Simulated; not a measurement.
Task: Species: Rg. Configuration: [Hg] 5f14 6p4 6d10 7s1 7d2 (a chosen configuration; the ground configuration is not known). Method: Dirac Kohn-Sham, B86b exchange with PBE correlation, spin-unpolarised, spherical densities, finite nucleus; open shells fill j = l - 1/2 first; Fermi nuclear charge, rms radius 6.05 fm (estimated from 0.836 A^(1/3) + 0.57 fm); computed with a radial shooting solver on a logarithmic mesh with Libxc functionals. Some entries of the table are withheld. Estimate them.

| orbital | occ. | eigenvalue (Ry) | <1/r> (bohr^-1) |
|---|---|---|---|
| 1s1/2 | 2 | -13725.49 | 181.6 |
| 2s1/2 | 2 | -2776.517 | 48.51 |
| 2p1/2 | 2 | -2705.917 | (1) |
| 2p3/2 | 4 | -1948.835 | (2) |
| 3s1/2 | 2 | -742.2697 | 17.03 |
| 3p1/2 | 2 | (3) | 17.09 |
| 3p3/2 | 4 | (4) | 11.58 |
| 3d3/2 | 4 | -469.3912 | 11.48 |
| 3d5/2 | 6 | -437.8234 | 10.64 |
| 4s1/2 | 2 | -211.2768 | 7.246 |
| 4p1/2 | 2 | (5) | 7.177 |
| 4p3/2 | 4 | (6) | 5.303 |
| 4d3/2 | 4 | -115.5160 | 5.135 |
| 4d5/2 | 6 | -107.0664 | 4.837 |
| 4f5/2 | 6 | -71.84526 | 4.622 |
| 4f7/2 | 8 | -69.37027 | 4.511 |
| 5s1/2 | 2 | -54.80572 | 3.340 |
| 5p1/2 | 2 | -47.17314 | 3.240 |
| 5p3/2 | 4 | -32.49239 | 2.514 |
| 5d3/2 | 4 | -21.33649 | 2.310 |
| 5d5/2 | 6 | -19.24440 | 2.187 |
| 6s1/2 | 2 | -10.46672 | 1.479 |
| 6p1/2 | 2 | -7.74931 | 1.368 |
| 5f5/2 | 6 | -6.16295 | 1.808 |
| 5f7/2 | 8 | -5.73173 | 1.761 |
| 6p3/2 | 2 | -4.72857 | 1.057 |
| 6d3/2 | 4 | (7) | 0.8078 |
| 6d5/2 | 6 | (8) | 0.7531 |
| 7s1/2 | 1 | (9) | 0.5679 |
| 7d3/2 | 2 | -0.08839 | 0.1738 |
| 7d5/2 | 0 | -0.08139 | 0.1658 |

Result: 
(1) 2p1/2 <1/r> (bohr^-1): 49.16
(2) 2p3/2 <1/r> (bohr^-1): 28.44
(3) 3p1/2 eigenvalue (Ry): -707.3077
(4) 3p3/2 eigenvalue (Ry): -524.7325
(5) 4p1/2 eigenvalue (Ry): -194.1269
(6) 4p3/2 eigenvalue (Ry): -142.3396
(7) 6d3/2 eigenvalue (Ry): -1.62949
(8) 6d5/2 eigenvalue (Ry): -1.37997
(9) 7s1/2 eigenvalue (Ry): -1.37862

The calculation behind this took 0.27 s of wall time on one thread (processor not recorded).
